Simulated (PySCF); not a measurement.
Constitutional and geometric isomers with formula C2H2ClF. Isolated molecules, 0 K electronic values unless said otherwise. Strings in code marks are SMILES.

The dipole moment from two functionals at the same geometries (PBE0-D4/def2-TZVP), both in PySCF: PBE-D3(BJ)/def2-TZVP and B3LYP-D3(BJ)/def2-TZVP. B3LYP has the VWN-RPA correlation part, as in Gaussian. 

```json
[
 {"species": "`C=C(F)Cl`", "PBE-D3(BJ)/def2-TZVP (D)": "1.08"},
 {"species": "`F/C=C/Cl`", "PBE-D3(BJ)/def2-TZVP (D)": "0.15"},
 {"species": "`F/C=C\\Cl`", "PBE-D3(BJ)/def2-TZVP (D)": "1.91"}
]
```

### Question
What does B3LYP-D3(BJ)/def2-TZVP give for each?

### Answer

- `C=C(F)Cl`: 1.22
- `F/C=C/Cl`: 0.16
- `F/C=C\Cl`: 2.07
Over these rows, drawn at random from the members with no instability flagged (it was tested for open shells, ions and some series alone), PBE minus B3LYP-D3(BJ): mean -0.10 D, from -0.16 D to -0.01 D.
